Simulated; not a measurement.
Start from `C[CH](C)[InH2]` and change one atom or group to get `C#CC(C)C`.

PBE0-D4/def2-TZVP geometries, multiplicity 1.

Elements past krypton have def2 core potentials.

```tsv
property	`C[CH](C)[InH2]`
HOMO–LUMO gap (ωB97M-V/def2-TZVPP) / eV	8.74
size of the dipole moment (ωB97M-V/def2-TZVPP) / D	0.84
HOMO–LUMO gap (PBE/def2-TZVPP) / eV	3.38
HOMO energy (PBE0/def2-TZVPP) / eV	-6.76
HOMO energy (B3LYP/def2-TZVPP) / eV	-6.59
LUMO energy (ωB97M-V/def2-TZVPP) / eV	-0.14
```

Question: Give the same properties after the change, and the shifts. (An estimate is asked.)

Answer: Computed: 
```json
{"property": "HOMO–LUMO gap (ωB97M-V/def2-TZVPP) / eV", "`C#CC(C)C`": "12.42", "shift": "3.68"}
{"property": "size of the dipole moment (ωB97M-V/def2-TZVPP) / D", "`C#CC(C)C`": "0.75", "shift": "-0.09"}
{"property": "HOMO–LUMO gap (PBE/def2-TZVPP) / eV", "`C#CC(C)C`": "6.46", "shift": "3.08"}
{"property": "HOMO energy (PBE0/def2-TZVPP) / eV", "`C#CC(C)C`": "-7.65", "shift": "-0.89"}
{"property": "HOMO energy (B3LYP/def2-TZVPP) / eV", "`C#CC(C)C`": "-7.43", "shift": "-0.84"}
{"property": "LUMO energy (ωB97M-V/def2-TZVPP) / eV", "`C#CC(C)C`": "2.48", "shift": "2.62"}
```

With PBE0 the HOMO falls by 0.89 eV and the LUMO rises by 2.50 eV, so the gap widens by about 3.39 eV. PBE moves the HOMO by -0.75 eV and ωB97M-V by -1.06 eV. Dipoles are sizes alone; their direction can turn.

B3LYP here is the variant with VWN-RPA as its local correlation; programs differ in this.

Positive LUMOs are unbound, so they and the gaps depend on the basis.

Wall-clock times of runs on species here (13 atoms): PBE0-D4/def2-TZVPP single point (2 runs), 2.8 to 7 s each; B97M-V/def2-TZVPP single point (2 runs), 9 to 18 s each; wB97M-V/def2-TZVPP single point (2 runs), 11 to 24 s each; PBE0-D4/def2-TZVP relaxation (2 runs), 20 to 79 s each; PBE0-D4/def2-TZVP vibrational analysis (2 runs), 2.7 to 10 min each. They ran on 2 to 4 threads of Arm Neoverse V1 (where recorded). Some hosts were shared, and the program was a development build.
